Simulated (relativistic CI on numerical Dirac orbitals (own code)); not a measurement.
## Electric-dipole transitions in Pa⁸²⁺

Computed by Dirac-Coulomb-Breit CI, separate exchange-only KLI orbitals for each configuration, model QED, unscaled Slater integrals (own radial code, finite nucleus).

CI space (outside the closed core 1s2): 2s2 2p5, 2s 2p6, 2s2 2p4 3s, 2s2 2p4 3p, 2p6 3s, 2s2 2p4 3d, 2p6 3p, 2p6 3d, 2s 2p5 3s, 2s 2p5 3p, 2s 2p5 3d, 2s2 2p4 4s, 2s2 2p4 4p, 2s2 2p4 4d, 2s2 2p4 4f, 2s2 2p3 3s2, 2s2 2p3 3s 3p, 2s2 2p4 5s, 2s2 2p3 3s 3d, 2s2 2p4 5p, 2s2 2p3 3p2, 2s2 2p4 5d, 2s2 2p4 5f, 2s2 2p4 5g, 2s 2p5 4s, 2s2 2p3 3p 3d, 2s 2p5 4p, 2s 2p4 3s2, 2s 2p5 4d, 2s2 2p3 3d2, 2s 2p5 4f, 2s 2p4 3s 3p, 2s 2p4 3s 3d, 2s 2p4 3p2, 2s 2p4 3p 3d, 2s 2p5 5s. Levels of other configurations are missing.

```
λ vac (nm)                      Lower                      Upper   A (s⁻¹)  log gf  S velocity/length
   0.06488        2s2 2p5 2P°_3/2 [1]    2s2 2p4 4d 2D_5/2 [105]  1.67e+15   -0.20               0.99
   0.06866        2s2 2p5 2P°_1/2 [2]    2s2 2p4 3d 2D_3/2 [176]  3.33e+15   -0.03               1.00
   0.06890        2s2 2p5 2P°_3/2 [1]     2s2 2p4 3d 2D_3/2 [55]  4.42e+15    0.10               1.00
   0.06892        2s2 2p5 2P°_3/2 [1]     2s2 2p4 3d 2F_5/2 [54]  3.31e+15    0.15               1.00
   0.06893        2s2 2p5 2P°_3/2 [1]     2s2 2p4 3d 2P_1/2 [53]  4.44e+15   -0.20               1.00
   0.06901          2s 2p6 2S_1/2 [3]    2s 2p5 3d 2P°_3/2 [193]  3.93e+15    0.05               0.99
   0.07172        2s2 2p5 2P°_3/2 [1]      2s 2p5 3p 2D_5/2 [38]  1.24e+15   -0.24               1.00
   0.08522        2s2 2p5 2P°_3/2 [1]     2s2 2p4 3d 2D_5/2 [25]  2.35e+15    0.19               1.00
   0.08525        2s2 2p5 2P°_1/2 [2]     2s2 2p4 3d 2P_1/2 [63]  7.02e+15    0.18               1.00
   0.08529        2s2 2p5 2P°_1/2 [2]     2s2 2p4 3d 2D_3/2 [62]  6.75e+15    0.47               1.00
   0.08536          2s 2p6 2S_1/2 [3]     2s 2p5 3d 2P°_3/2 [91]  4.90e+15    0.33               0.99
   0.08553        2s2 2p5 2P°_3/2 [1]     2s2 2p4 3d 2P_3/2 [24]  4.73e+15    0.32               1.00
   0.08553        2s2 2p5 2P°_3/2 [1]     2s2 2p4 3d 2D_5/2 [23]  4.10e+15    0.43               1.00
   0.08583          2s 2p6 2S_1/2 [3]     2s 2p5 3d 2P°_1/2 [88]  6.74e+15    0.17               0.99
   0.08601          2s 2p6 2S_1/2 [3]     2s 2p5 3d 2D°_3/2 [87]  1.99e+15   -0.05               0.99
   0.20592     2s2 2p4 3p 2D°_5/2 [8]     2s2 2p4 4d 2F_7/2 [96]  2.41e+14    0.09               0.99
   0.24474    2s2 2p4 3p 4D°_7/2 [10]    2s2 2p4 4d 4F_9/2 [102]  3.30e+14    0.47               1.00
   0.24477    2s2 2p4 3p 2D°_5/2 [11]    2s2 2p4 4d 2F_7/2 [103]  2.57e+14    0.27               1.00
   0.24528    2s2 2p4 3p 2P°_3/2 [14]    2s2 2p4 4d 2D_5/2 [117]  2.93e+14    0.20               1.00
   0.25183     2s2 2p4 3d 2G_7/2 [52]   2s2 2p4 4f 2H°_9/2 [231]  6.50e+14    0.79               1.00
   0.25220     2s2 2p4 3d 4D_3/2 [16]   2s2 2p4 4f 2F°_5/2 [109]  3.73e+14    0.33               0.99
   0.25228     2s2 2p4 3d 2D_3/2 [19]   2s2 2p4 4f 2F°_5/2 [118]  6.45e+14    0.57               0.99
   0.25228     2s2 2p4 3d 4D_5/2 [17]   2s2 2p4 4f 2F°_5/2 [109]  2.90e+14    0.22               0.99
   0.25232     2s2 2p4 3d 2F_7/2 [15]   2s2 2p4 4f 2G°_9/2 [107]  6.48e+14    0.79               1.00
   0.25233     2s2 2p4 3d 4D_5/2 [17]   2s2 2p4 4f 2G°_7/2 [108]  4.96e+14    0.58               1.00
   0.25247     2s 2p5 3d 2F°_7/2 [77]     2s 2p5 4f 2G_9/2 [267]  6.40e+14    0.79               1.00
   0.25247     2s2 2p4 3d 4F_5/2 [51]   2s2 2p4 4f 4G°_7/2 [228]  5.58e+14    0.63               1.00
   0.26175     2s2 2p4 3d 4D_7/2 [56]   2s2 2p4 4f 4G°_9/2 [236]  6.38e+14    0.82               1.00
   0.26177     2s 2p5 3d 4F°_9/2 [84]    2s 2p5 4f 4G_11/2 [272]  6.56e+14    0.91               1.00
   0.26189     2s2 2p4 3d 2G_9/2 [59]  2s2 2p4 4f 2H°_11/2 [241]  6.64e+14    0.91               1.00
   0.26210     2s2 2p4 3d 2F_7/2 [21]   2s2 2p4 4f 2G°_9/2 [113]  5.88e+14    0.78               1.00
   0.26216     2s2 2p4 3d 4F_9/2 [20]  2s2 2p4 4f 4G°_11/2 [112]  6.65e+14    0.91               1.00
   0.26255     2s2 2p4 3d 2F_5/2 [58]   2s2 2p4 4f 4D°_7/2 [240]  5.64e+14    0.67               0.99
   0.26284     2s2 2p4 3d 2F_7/2 [61]   2s2 2p4 4f 2G°_9/2 [244]  5.57e+14    0.76               1.00
   0.26296     2s2 2p4 3d 2D_5/2 [25]   2s2 2p4 4f 2F°_7/2 [119]  6.66e+14    0.74               0.99
   0.26471     2s2 2p4 3d 2P_3/2 [24]   2s2 2p4 4f 2D°_5/2 [115]  4.61e+14    0.46               0.99
   0.26475     2s2 2p4 3d 2D_5/2 [23]   2s2 2p4 4f 2F°_7/2 [114]  5.02e+14    0.63               0.99
   0.57254   2s2 2p4 4f 2G°_9/2 [107]   2s2 2p4 5g 2H_11/2 [159]  1.99e+14    1.07               1.00
   0.57287   2s2 2p4 4f 2G°_7/2 [108]    2s2 2p4 5g 2H_9/2 [160]  1.73e+14    0.93               1.00
   0.58109  2s2 2p4 4f 4G°_11/2 [112]   2s2 2p4 5g 4H_13/2 [164]  2.02e+14    1.16               1.00
   0.58135   2s2 2p4 4f 2G°_9/2 [113]   2s2 2p4 5g 2H_11/2 [165]  1.85e+14    1.05               1.00
   0.58164   2s2 2p4 4f 2F°_7/2 [119]    2s2 2p4 5g 2G_9/2 [173]  2.01e+14    1.01               1.00
   0.58198   2s2 2p4 4f 2F°_7/2 [114]    2s2 2p4 5g 2G_9/2 [166]  1.72e+14    0.94               1.00
   0.99276      2s2 2p4 3s 4P_5/2 [4]    2s2 2p4 3p 4D°_7/2 [10]  1.29e+13    0.18               1.02
   0.99533     2s2 2p4 3p 2D°_5/2 [8]     2s2 2p4 3d 2F_7/2 [15]  8.97e+12    0.03               1.01
```

Terms are leading LS components. Brackets give the number of a level in order of energy, since labels repeat. The list gives strong lines, with weight on those to low levels, among the lowest 347 of 1520 levels, so that lines to higher ones, which can be the strongest, are missing. Levels whose partners in the same complex of configurations lie outside the list can be far off, and so can their lines. Rates are taken at the computed energies, electric ones in the length gauge. A velocity-to-length ratio far from 1 marks an uncertain rate.

At this charge energies of transitions that change n are usually good to better than 1 %, and those within a shell (Δn = 0) to a few per cent.

LS names give the leading component of a level, which can be under half, so a name can repeat, a term be missing and a line seem to break the LS rules.

Timing: the calculation behind this needed 4 s of wall time on one thread (processor not recorded).
